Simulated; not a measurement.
Mc, 115 electrons, occupied as [Rn] 5f14 6d10 7s2 7p3 (a chosen configuration; the ground configuration is not known). Method: non-relativistic Kohn-Sham, exchange-only LDA, spin-polarised, spherical densities, point nucleus; open shells are filled with parallel spins first (spin-orbit coupling, left out, can overturn this in heavy ions); relativity is left out, which matters for an element this heavy; computed with a radial shooting solver on a logarithmic mesh with Libxc functionals.

Normalised radial functions P(r) = r R(r), r in bohr:

```
   r/bohr * 6p down (the largest magnitude, 0.944, reaches the edge; | marks zero)
   0.0026                             *
 0.004202                             |*
 0.006845                             | *
  0.01115                             |   *
  0.01802                             |     *
  0.02936                             |      *
  0.04782                             |*
  0.07791                     *       |
   0.1259                         *   |
   0.2051                             |            *
   0.3341                      *      |
     0.54                *            |
   0.8797                             |                          *
    1.433                             |                       *
    2.334                             |    *
    3.773                             *
    6.146                             *
    10.01                             *
```

6p down: eigenvalue -74.169 eV, 4 radial nodes at r = 0.0514, 0.138, 0.302, 0.634 bohr, <r> = 1.16 bohr, 90 % of the charge inside 1.65 bohr.

Time and hardware: the calculation behind this took 0.52 s (wall time) on one thread (processor not recorded).
